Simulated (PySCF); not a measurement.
## Dipole moment and polarisability of `Bc1ccccc1C`

C₇H₉B.
Numbering: `[BH2:1][c:2]1[cH:3][cH:4][cH:5][cH:6][c:7]1[CH3:8]` (hydrogens: H9, H10 on B1; H11 on C3; H12 on C4; H13 on C5; H14 on C6; H15, H16, H17 on C8)

Geometry (PBE0-D3(BJ)/def2-SVP, Å), atoms numbered from 1 in this order:
```
atom  x, y, z in Å
B1    -1.1954    1.9330   -0.0004
C2    -0.1824    0.7751   -0.0476
C3     1.1589    1.0811   -0.3596
C4     2.1455    0.1039   -0.4254
C5     1.7953   -1.2210   -0.1747
C6     0.4770   -1.5558    0.1364
C7    -0.5231   -0.5835    0.2054
C8    -1.9263   -0.9989    0.5439
H9    -0.8120    3.0581   -0.2307
H10   -2.3642    1.7666    0.2586
H11    1.4197    2.1250   -0.5541
H12    3.1769    0.3683   -0.6693
H13    2.5543   -2.0066   -0.2210
H14    0.2210   -2.6011    0.3297
H15   -1.9877   -2.0846    0.7011
H16   -2.6304   -0.7307   -0.2580
H17   -2.2844   -0.5022    1.4581
```

Level: B3LYP/def2-SVPD (PySCF), static field, nuclei fixed, core orbitals frozen in the response. The polarisability tensor in these axes (au):

```
x   119.70  -9.36 -10.91
y    -9.36 114.30  -5.59
z   -10.91  -5.59  62.23
```

Q: Diagonalise the tensor; give its mean and Δα, where Δα² is half the sum of the squared differences of the eigenvalues.

A: Principal values 59.28, 109.72 and 127.23 au; mean 98.74 au = 14.63 Å³ = 16.28 × 10⁻⁴⁰ C²·m²/J; Δα = 61.11 au (62 % of the mean).

Q: What is the dipole moment, and where does it point?

A: (0.75, -1.41, 0.04) D, 1.60 D in size, pointing from the negative to the positive side. Measured along this direction, the outermost atoms are H9 at the negative end and H13 at the positive end.

Q: Give the eigenvalues of the traceless quadrupole moment Θ = ½Σq(3rr − r²1), origin at the centre of nuclear charge.

A: -3.16, -2.21, 5.37 D·Å. The values depend on the origin, since the dipole doesn't vanish. The electronic extent ⟨r²⟩ about the same centre is 926 bohr², a root-mean-square distance of 2.15 Å for the 56 electrons.

Q: Find the Langevin capture rate constant for NH4+ (18.034 u) meeting this molecule (104.080 u), k = 2.342 × 10⁻⁹ cm³/s × √(α in Å³ / reduced mass in u).

A: The reduced mass is 15.37 u, so k = 2.29 × 10⁻⁹ cm³/s. The formula leaves out the permanent dipole, which adds to the capture rate.

Q: In TDDFT the mean static polarisability is Σ f/ω² over all singlet excitations (ω in hartree). How much of it do the 6 lowest give? Their energies (eV) and oscillator strengths: 4.14, 0.0384; 4.87, 0.2175; 5.20, 0.0000; 5.35, 0.0001; 6.10, 0.1290; 6.25, 0.0001.

A: They add up to 11.02 au, 11.2 % of the 98.74 au; the largest single term is 6.79 au, from the state at 4.87 eV. Terms in order: 1.66, 6.79, 0.00, 0.00, 2.57, 0.00 au. Higher excitations give the rest. The strengths listed sum to 0.385.

Q: Rayleigh depolarisation ratio (linearly polarised light, static tensor)?

A: ρ = 3Δα²/(45ᾱ² + 4Δα²) = 11204.2/(438765 + 14939.0) = 0.0247.

Q: Molar refractivity from α?

A: Lorentz–Lorenz: R = (4π/3)N_A α = 2.5225 cm³/(mol·Å³) × 14.63 Å³ = 36.9 cm³/mol, in the limit of long wavelengths.

Isolated species at its PBE0-D3(BJ)/def2-SVP geometry, gas phase.

Cost: the TDDFT B3LYP/def2-SVPD run behind this (17 atoms in its input) needed 50 s (wall time) on one thread (processor not recorded).
